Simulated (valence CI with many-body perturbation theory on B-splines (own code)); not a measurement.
Fl⁷²⁺: magnetic and hyperfine properties of the levels

Calculated by relativistic CI+MBPT: six valence electrons over a frozen Dirac-Fock core [Kr], a basis of 7 s, 7 p, 8 d, 6 f, 4 g, 1 h functions for each j, with the one-electron correlation potential Σ1, the two-electron term Σ2, the three-electron term Σ3, Breit, model QED; selected CI, second order for the rest, scaled by the run's own slope (own B-spline code, finite nucleus).

The last digits are not significant, and no measured levels were compared; by estimate large intervals hold to a few tenths of a per cent, small ones and those within an open d or f shell to about a per cent. Among the levels kept, up to 480 cm⁻¹ of a level comes from second order outside the variational space, and about a tenth of that is noise between levels of different J, which matters for small intervals. The list stops below the first excitations out of the core. Only levels of the ground parity were solved; by the run's estimate the other parity begins above the list, which can be wrong where configurations are misplaced. The start configuration was taken from a lighter ion of the sequence.

A/g_I is the dipole constant over the nuclear g factor μ/I (μ in nuclear magnetons, uniformly magnetised nucleus), B/Q the quadrupole constant per barn. Both hold the static response of the core; the bare values leave it out. Large factors of s and p1/2 electrons are usually good to 5 to 10 %; those of open d and f shells near neutrality can be off by tens of per cent, and small factors of p3/2, d and f electrons come from cancelling terms and can be off by a factor of two or in sign, in half-filled shells by more. B is blank for J = 1/2, where it vanishes, and for nearly pure S terms. Energies count from the lowest level. Levels with J = 0 are left out.

Levels are named by their leading jj configuration (3d3/2^4 stands for four electrons in 3d with j = 3/2), which in mixed levels can hold well under half, so a name can repeat and another be missing. Letters in brackets count levels of one name in rising energy.

```csv
Level,E (cm⁻¹),g,A/g_I (MHz),A/g_I bare,B/Q (MHz/b),B/Q bare
(4d3/2^4 4d5/2^2) J=4,0,1.200,51500,55800,104000,98600
(4d3/2^4 4d5/2^2) J=2,46404,1.209,50800,55400,-70600,-67000
(4d3/2^3 4d5/2^3) J=3 [a],1327300,1.292,28000,33200,-14300,-14700
(4d3/2^3 4d5/2^3) J=4 [a],1328300,1.185,53000,57000,114000,110000
(4d3/2^3 4d5/2^3) J=1 [a],1356300,1.184,59600,64100,-32600,-30300
(4d3/2^3 4d5/2^3) J=5,1375900,1.126,68700,72000,68600,66600
(4d3/2^3 4d5/2^3) J=6,1378600,1.090,79100,82200,-137000,-133000
(4d3/2^3 4d5/2^3) J=2 [a],1416900,1.012,96900,99000,-71800,-67800
(4d3/2^3 4d5/2^3) J=3 [b],1427200,1.069,84100,86900,-10600,-11900
(4d3/2^3 4d5/2^3) J=1 [b],1508500,1.302,17800,22500,76800,73200
(4d3/2^3 4d5/2^3) J=4 [b],1510800,1.049,89600,92200,-124000,-120000
(4d3/2^3 4d5/2^3) J=3 [c],1515300,1.052,88900,91600,-128000,-122000
(4d3/2^3 4d5/2^3) J=2 [b],1519700,1.114,71900,75100,167000,160000
```

Cost: the calculation behind this took 13 min of wall time on one thread of Intel Xeon at 2.3 GHz. The host was shared with other jobs.
